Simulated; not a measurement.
PBE against PBE0 for C2H9ClSi2 (SMILES C[SiH2][Si@@H](C)Cl), multiplicity 1. Each level is taken at its own relaxed geometries (where no basis is named, def2-TZVP; DFT functionals carry a dispersion term only where D3 is named).

The structure compared is the lowest at PBE0 among those that both levels reach and that pass the checks made (modes over 15 cm⁻¹, clear bonding, no singlet with degenerate open orbitals and, where defined, T1 under 0.022 for singlets or 0.03 for open shells and <S²> within 0.1 of the pure value). Its geometry at PBE0:

```xyz
14

C      2.3996    -0.8173     0.3232
Si     1.0502     0.4838     0.3657
Si    -1.0445    -0.4181    -0.1787
C     -2.4050     0.8508    -0.3202
Cl    -0.8411    -1.3820    -2.0103
H      2.4493    -1.2825    -0.6635
H      2.2081    -1.6008     1.0595
H      3.3721    -0.3717     0.5433
H      0.9576     1.1002     1.7222
H      1.3468     1.5795    -0.6011
H     -1.4397    -1.4749     0.7933
H     -3.3426     0.3763    -0.6179
H     -2.5583     1.3433     0.6442
H     -2.1523     1.6132    -1.0597
```
Charge 0, spin multiplicity 1.

```
quantity                                                                                                                           PBE   PBE0  PBE − PBE0
-------------------------------------------------------------------------------------------------------------------------------  -----  -----  ----------
C[SiH2][Si@@H](C)Cl (C1) above C[SiH2][Si@@H](C)Cl (C1) [another conformation, C–Si–Si–C torsions 63° against 174°] (kcal/mol)     0.2    0.2         0.0
C[SiH2][Si@@H](C)Cl (C1) above C[SiH2][Si@@H](C)Cl (C1) [another conformation, C–Si–Si–Cl torsions 178° against 54°] (kcal/mol)    0.5    0.5         0.0
mean Cl–Si bond (Å)                                                                                                              2.096  2.080      +0.016
mean C–H bond (Å)                                                                                                                1.099  1.092      +0.007
mean C–Si bond (Å)                                                                                                               1.882  1.870      +0.012
mean Si–H bond (Å)                                                                                                               1.501  1.491      +0.010
mean Si–Si bond (Å)                                                                                                              2.354  2.345      +0.009
highest mode (cm⁻¹)                                                                                                               3066   3146         -80
harmonic zero-point energy (kcal/mol)                                                                                            61.74  63.58       -1.84
```

Energy differences are electronic, without zero-point terms. The ab initio and DFT runs are restricted. Only some starts were tried; other isomers or loose complexes may lie lower. Modes are matched by rank, not by symmetry. 

PBE0 is itself an approximate functional, so these are differences between two approximations. Differences are taken before rounding.
Bonds are judged by distance (1.2 times the sum of covalent radii, 1.32 for bridging hydrogen, 1.5 where pieces are held stiffly; atoms across a flat four-ring of two O, N, S or halogen bridges, and doubly bridged s-block atoms, are not joined).
